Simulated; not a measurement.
Consider the ligand exchange at a Ga–C bond: `CC[CH]([GaH2])CCl` + `BO` → `B[O][GaH2]` + `CCCCCl`.

Computed with an electronic-structure code on PBE0-D4/def2-TZVP structures; ΔE is electronic, products minus reactants. CBS: MP2 limit from def2 TZ/QZ plus the TZ coupled-cluster correction, frozen cores. This one scheme is used for every species. Functionals use def2-TZVPP. B3LYP here is the variant with VWN-RPA as its local correlation; programs differ in this. HSE06 is defined as in plane-wave codes. For Ga outer-core shells are correlated without core-valence functions, which leaves a few kJ/mol of doubt a bond. Scalar relativity is left out up to krypton. One conformer a species, not always the lowest.

`CC[CH]([GaH2])CCl`:

```xyz
16

C    -0.803    1.526    0.372
C     0.495    1.047   -0.258
C     0.640   -0.473   -0.287
Ga    0.612   -1.195    1.575
C    -0.374   -1.186   -1.139
Cl   -0.324   -0.675   -2.874
H    -0.855    2.616    0.398
H    -1.678    1.172   -0.179
H    -0.901    1.178    1.410
H     0.567    1.439   -1.279
H     1.340    1.470    0.294
H     1.641   -0.720   -0.668
H    -0.183   -2.504    1.934
H     1.435   -0.431    2.676
H    -1.400   -1.001   -0.820
H    -0.211   -2.262   -1.154
```

`BO`:

Z-matrix (Å, degrees):
```
B
O 1 1.348
H 1 1.196 2 116.8
H 1 1.202 2 120.7 3 -180.0
H 2 0.961 1 113.5 3 180.0
```

`B[O][GaH2]`:

Z-matrix (Å, degrees):
```
B
O 1 1.331
H 1 1.205 2 118.8
H 1 1.208 2 120.8 3 -180.0
Ga 2 1.788 1 149.5 3 179.9
H 5 1.555 2 114.4 1 92.1
H 5 1.555 2 114.4 1 -91.9
```

`CCCCCl`:

Cartesian coordinates in Å:
```
C -0.927 1.706 -0.270
C -0.682 0.207 -0.284
C 0.645 -0.171 0.350
C 0.924 -1.655 0.372
Cl 1.122 -2.332 -1.273
H -0.935 2.098 0.751
H -0.146 2.237 -0.821
H -1.886 1.957 -0.729
H -0.706 -0.163 -1.313
H -1.493 -0.307 0.246
H 1.466 0.342 -0.161
H 0.663 0.174 1.392
H 0.107 -2.211 0.834
H 1.848 -1.881 0.904
```

Task: Is it downhill or uphill in electronic energy at CCSD(T)/CBS, and by how much? (Best estimate.)

Result: The calculation gave: Downhill: ΔE = -75.2 kJ/mol.

Task: What do these levels give: r2SCAN-D4, B97M-V, B3LYP-D4, r2SCAN0, HSE06, CAM-B3LYP, HF/def2-SVP, MP2/def2-SVP, CCSD/def2-SVP, HF/def2-TZVPP, CCSD/def2-TZVPP, CCSD/CBS(def2)? (Estimate.)

Result: The calculation gave: r2SCAN-D4 -84.0, B97M-V -89.5, B3LYP-D4 -83.6, r2SCAN0 -87.2, HSE06 -83.4, CAM-B3LYP -97.9, HF/def2-SVP -116.2, MP2/def2-SVP -90.6, CCSD/def2-SVP -95.4, HF/def2-TZVPP -116.6, CCSD/def2-TZVPP -86.2, CCSD/CBS(def2) -79.7 kJ/mol.

Task: What do rigid-rotor, harmonic-oscillator terms from PBE0-D4/def2-TZVP frequencies (298.15 K, 1 bar) make of the CCSD(T)/CBS value? (Estimate.)

Result: Computed: ΔZPE = +1.1 kJ/mol, ΔH = -74.4 kJ/mol, ΔS = 17 J/(mol·K), ΔG = -79.5 kJ/mol.

Largest T1 diagnostic among the species: 0.016.

From BLYP to BHLYP (50 % exact exchange), in def2-TZVPP and without D4, ΔE moves by −4.6 kJ/mol. Leaving LDA and LC-ωPBE aside and taking each functional with its dispersion term where it has one, the values, not all of them listed here, spread over 23.6 kJ/mol, from B2PLYP to revPBE-D4. LDA lies +10.3 kJ/mol from PBE without D4.

Wall times of runs on species here (5 to 16 atoms): revPBE-D4/def2-TZVPP single point (4 runs), 0.55 to 6.5 s each on 2 to 4 threads, plus one NVIDIA H100 GPU for one of the runs; PBE0-D4/def2-TZVPP single point (4 runs), 0.65 to 7 s each on 2 to 4 threads, plus one NVIDIA H100 GPU for one of the runs; CCSD(T)/def2-SVP single point (4 runs), 0.3 to 9.5 s each on 2 to 4 threads, plus one NVIDIA H100 GPU for one of the runs; r2SCAN-D4/def2-TZVPP single point (4 runs), 1.5 to 8.5 s each on 2 to 4 threads, plus one NVIDIA H100 GPU for one of the runs; PBE0-D4/def2-TZVP relaxation (4 runs), 3.9 to 67 s each on 2 to 4 threads, plus one NVIDIA H100 GPU for one of the runs; PBE0-D4/def2-TZVP vibrational analysis (4 runs), 13 s to 3.8 min each on 2 to 4 threads, plus one NVIDIA H100 GPU for one of the runs. They ran on various AMD EPYC, Arm Neoverse and Intel Xeon processors (where recorded). Some hosts and some GPUs were shared with other jobs. The program was a development build.
